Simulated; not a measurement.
Mulliken charges of C₃H₃FSZn (`[F][Zn][C]1=CCS1`) from B3LYP/def2-TZVPP (PBE0-D4/def2-TZVP geometry).

```csv
atom,x (Å),y (Å),z (Å),charge (e)
F1,3.152,-2.752,-0.548,-0.477
Zn2,1.894,-1.585,-0.225,0.507
C3,0.526,-0.324,0.112,0.021
C4,-0.575,0.065,-0.555,-0.190
C5,-1.119,1.099,0.376,-0.121
S6,0.301,0.773,1.498,-0.099
H7,-0.978,-0.265,-1.506,0.132
H8,-1.123,2.125,0.003,0.113
H9,-2.077,0.864,0.844,0.113
```

Task: By hand: the dipole of these point charges (1 e Å = 4.8032 D).

Result: Σ q r = (-0.808, 0.583, -0.042) e Å, of length 0.997 e Å = 4.79 D.

Task: How does the dipole of the full density compare? (Best estimate.)

Result: The calculation gave: (-0.566, 0.339, -0.133) e Å, 3.23 D; the point charges give 1.48 times that, at 10° from its direction.

Point charges leave out the atoms' own dipoles, such as those of lone pairs, and Mulliken's split depends on the basis, so the two needn't agree.

B3LYP here is the variant with VWN-RPA as its local correlation; programs differ in this.

Wall times of runs on this molecule (9 atoms): PBE0-D4/def2-TZVPP single point, 4 s; PBE0-D4/def2-TZVP relaxation, 44 s; PBE0-D4/def2-TZVP vibrational analysis, 2.8 min. They ran on 4 threads of Arm Neoverse V2. The hosts were shared, and the program was a development build.
